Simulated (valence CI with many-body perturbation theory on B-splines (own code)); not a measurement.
# E1 line list for Db100+

Method: valence CI with perturbative core correlation (CI+MBPT): three valence electrons over a frozen Dirac-Fock core [He], a basis of 11 s, 11 p, 10 d, 8 f, 5 g, 2 h functions for each j, with the one-electron correlation potential Σ1 (screened to all orders), the two-electron term Σ2, the three-electron term Σ3, Breit, model QED; selected single and double excitations, second order for the rest, scaled by the run's own slope (own B-spline code, finite nucleus).

No measured spectrum was set against this ion. As an estimate, large intervals hold to a few tenths of a per cent, small ones and those within an open d or f shell to about a per cent.

Lines 151 to 200 of 586 in falling wavelength, among levels below 40116 eV, chosen from the strongest by gf and those to the six lowest levels. Wavelengths and rates use the calculated energies. Electric multipoles are in the length gauge with retardation, E1 and E2 with the static RPA response of the core. Weak lines are less certain than strong ones. Lines between different terms over intervals too small for the method are left out, as are lines whose strength nearly cancels. The highest levels of a list are the least certain.

Levels are named by their leading jj configuration (3d3/2^4 stands for four electrons in 3d with j = 3/2), which in mixed levels can hold well under half, so a name can repeat and another be missing. Letters in brackets count levels of one name in rising energy.

```tsv
λ vac (Å)	Upper	Lower	A (s⁻¹)	S (a.u.) with core polarisation	S without
4.883	(2p1/2 2p3/2 3p3/2) J=3/2 [b]	(2p1/2 2p3/2 3s) J=3/2 [a]	2.68e+13	6.15e-03	6.15e-03
4.869	(2s 2p3/2 3p3/2) J=1/2 [b]	(2s 2p3/2 3s) J=1/2	5.55e+13	6.33e-03	6.33e-03
4.850	(2s 2p3/2 3p3/2) J=5/2 [a]	(2s 2p3/2 3s) J=5/2	3.77e+13	1.27e-02	1.28e-02
4.837	(2p1/2 2p3/2 3p3/2) J=1/2 [b]	(2p1/2 2p3/2 3s) J=3/2 [b]	5.20e+13	5.81e-03	5.81e-03
4.451	(2p1/2^2 5p1/2) J=1/2	(2p1/2^2 4d3/2) J=3/2	4.30e+13	3.74e-03	3.74e-03
4.450	(2s 2p1/2 5p1/2) J=3/2	(2s 2p1/2 4d3/2) J=3/2 [b]	1.60e+13	2.79e-03	2.79e-03
4.448	(2p1/2^2 5s) J=1/2	(2p1/2^2 4p3/2) J=3/2	9.45e+13	8.21e-03	8.21e-03
4.440	(2s 2p1/2 5p1/2) J=1/2 [a]	(2s 2p1/2 4d3/2) J=3/2 [a]	7.13e+13	6.16e-03	6.16e-03
4.439	(2s 2p1/2 5s) J=3/2	(2s 2p1/2 4p3/2) J=3/2 [b]	2.96e+13	5.11e-03	5.11e-03
4.439	(2s 2p1/2 5p1/2) J=1/2 [b]	(2s 2p1/2 4d3/2) J=1/2	3.12e+13	2.70e-03	2.70e-03
4.439	(2s 2p1/2 5p1/2) J=3/2	(2s 2p1/2 4d3/2) J=5/2	5.38e+13	9.29e-03	9.29e-03
4.438	(2s^2 5p1/2) J=1/2	(2s^2 4d3/2) J=3/2	7.20e+13	6.22e-03	6.22e-03
4.437	(2s 2p1/2 5s) J=3/2	(2s 2p1/2 4p3/2) J=5/2	1.00e+14	1.73e-02	1.73e-02
4.435	(2s 2p1/2 5s) J=1/2 [a]	(2s 2p1/2 4p3/2) J=3/2 [a]	1.34e+14	1.15e-02	1.15e-02
4.434	(2s 2p1/2 5p1/2) J=1/2 [b]	(2s 2p1/2 4d3/2) J=3/2 [b]	3.98e+13	3.42e-03	3.42e-03
4.431	(2s^2 5s) J=1/2	(2s^2 4p3/2) J=3/2	1.34e+14	1.15e-02	1.15e-02
4.430	(2s 2p1/2 5s) J=1/2 [b]	(2s 2p1/2 4p3/2) J=1/2	5.88e+13	5.05e-03	5.05e-03
4.428	(2s 2p1/2 5s) J=1/2 [b]	(2s 2p1/2 4p3/2) J=3/2 [b]	7.49e+13	6.42e-03	6.42e-03
4.428	(2s 2p1/2 5d3/2) J=1/2	(2p1/2^2 4d3/2) J=3/2	2.88e+13	2.47e-03	2.47e-03
4.413	(2s 2p1/2 5p3/2) J=1/2	(2p1/2^2 4p3/2) J=3/2	3.93e+13	3.33e-03	3.33e-03
4.052	(2s 2p1/2 5p3/2) J=3/2 [b]	(2s 2p1/2 4d5/2) J=5/2 [b]	2.50e+13	3.29e-03	3.29e-03
4.050	(2p1/2^2 5p3/2) J=3/2	(2p1/2^2 4d5/2) J=5/2	2.96e+13	3.89e-03	3.89e-03
4.049	(2s 2p1/2 5p3/2) J=3/2 [a]	(2s 2p1/2 4d5/2) J=5/2 [a]	2.96e+13	3.88e-03	3.88e-03
4.048	(2s^2 5p3/2) J=3/2	(2s^2 4d5/2) J=5/2	2.96e+13	3.87e-03	3.87e-03
4.045	(2s 2p1/2 5p3/2) J=5/2	(2s 2p1/2 4d5/2) J=7/2	2.64e+13	5.17e-03	5.17e-03
3.954	(2s 2p1/2 5g7/2) J=5/2	(2s 2p1/2 4f7/2) J=5/2	1.41e+13	2.58e-03	2.58e-03
3.953	(2p1/2^2 5g7/2) J=7/2	(2p1/2^2 4f7/2) J=7/2	1.55e+13	3.77e-03	3.77e-03
3.952	(2s 2p1/2 5g7/2) J=7/2 [b]	(2s 2p1/2 4f7/2) J=7/2 [b]	1.35e+13	3.28e-03	3.28e-03
3.952	(2s 2p1/2 5g7/2) J=7/2 [a]	(2s 2p1/2 4f7/2) J=7/2 [a]	1.54e+13	3.76e-03	3.76e-03
3.951	(2s^2 5g7/2) J=7/2	(2s^2 4f7/2) J=7/2	1.54e+13	3.76e-03	3.76e-03
3.950	(2s 2p1/2 5g7/2) J=9/2	(2s 2p1/2 4f7/2) J=9/2	1.47e+13	4.47e-03	4.47e-03
3.915	(2s 2p1/2 5g9/2) J=7/2	(2s 2p1/2 4f7/2) J=5/2	4.14e+14	9.81e-02	9.81e-02
3.914	(2p1/2^2 5g9/2) J=9/2	(2p1/2^2 4f7/2) J=7/2	4.41e+14	1.31e-01	1.31e-01
3.914	(2s 2p1/2 5g9/2) J=9/2 [b]	(2s 2p1/2 4f7/2) J=7/2 [b]	4.19e+14	1.24e-01	1.24e-01
3.914	(2s 2p1/2 5g9/2) J=7/2	(2s 2p1/2 4f7/2) J=7/2 [b]	2.74e+13	6.49e-03	6.49e-03
3.913	(2s 2p1/2 5g9/2) J=9/2 [a]	(2s 2p1/2 4f7/2) J=7/2 [a]	4.41e+14	1.30e-01	1.30e-01
3.912	(2s^2 5g9/2) J=9/2	(2s^2 4f7/2) J=7/2	4.41e+14	1.30e-01	1.30e-01
3.912	(2s 2p1/2 5g9/2) J=11/2	(2s 2p1/2 4f7/2) J=9/2	4.41e+14	1.56e-01	1.56e-01
3.912	(2s 2p1/2 5g9/2) J=9/2 [b]	(2s 2p1/2 4f7/2) J=9/2	2.19e+13	6.48e-03	6.48e-03
3.882	(2p1/2^2 5f5/2) J=5/2	(2p1/2^2 4d5/2) J=5/2	1.83e+13	3.18e-03	3.18e-03
3.880	(2s 2p1/2 5f5/2) J=5/2 [b]	(2s 2p1/2 4d5/2) J=5/2 [b]	1.36e+13	2.34e-03	2.34e-03
3.877	(2s 2p1/2 5f5/2) J=5/2 [a]	(2s 2p1/2 4d5/2) J=5/2 [a]	1.81e+13	3.13e-03	3.13e-03
3.874	(2s 2p1/2 5f5/2) J=7/2	(2s 2p1/2 4d5/2) J=7/2	1.70e+13	3.91e-03	3.91e-03
3.873	(2s^2 5f5/2) J=5/2	(2s^2 4d5/2) J=5/2	1.82e+13	3.14e-03	3.14e-03
3.828	(2s 2p1/2 5g7/2) J=5/2	(2s 2p1/2 4f5/2) J=3/2	3.91e+14	6.49e-02	6.49e-02
3.827	(2s 2p1/2 5g7/2) J=7/2 [b]	(2s 2p1/2 4f5/2) J=5/2 [b]	4.03e+14	8.92e-02	8.92e-02
3.827	(2s 2p1/2 5g7/2) J=5/2	(2s 2p1/2 4f5/2) J=5/2 [b]	4.82e+13	7.99e-03	7.99e-03
3.827	(2p1/2^2 5g7/2) J=7/2	(2p1/2^2 4f5/2) J=5/2	4.39e+14	9.72e-02	9.72e-02
3.826	(2s 2p1/2 5g7/2) J=7/2 [a]	(2s 2p1/2 4f5/2) J=5/2 [a]	4.39e+14	9.71e-02	9.71e-02
3.825	(2s^2 5g7/2) J=7/2	(2s^2 4f5/2) J=5/2	4.38e+14	9.69e-02	9.69e-02
```

The calculation behind this took 70 s of wall time on one thread of AMD EPYC 7R43 (Zen 3). The host was shared with other jobs.
